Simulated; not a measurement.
Harmonic frequencies (cm⁻¹) at PBE0-D4/def2-TZVP from the program: 67, 115, 132, 202, 350, 514, 539, 689, 727, 803, 912, 973, 990, 1349, 1465, 1473, 2230, 2261, 3065, 3158, 3166.

Each molecule was computed in one conformer, which needn't be the lowest.

Q: Which molecule is it?
A. `CC(N)=O`
B. `CS[SiH2]I`
C. `BO[SiH2]F`
D. `CC(N)=S`

A: B.

Wall times of runs on species here: PBE0-D4/def2-TZVP vibrational analysis (4 runs), 54 s to 2.2 min each. They ran on 2 to 4 threads of Arm Neoverse V1 or Arm Neoverse V2 (where recorded). Some shared hosts; development build.
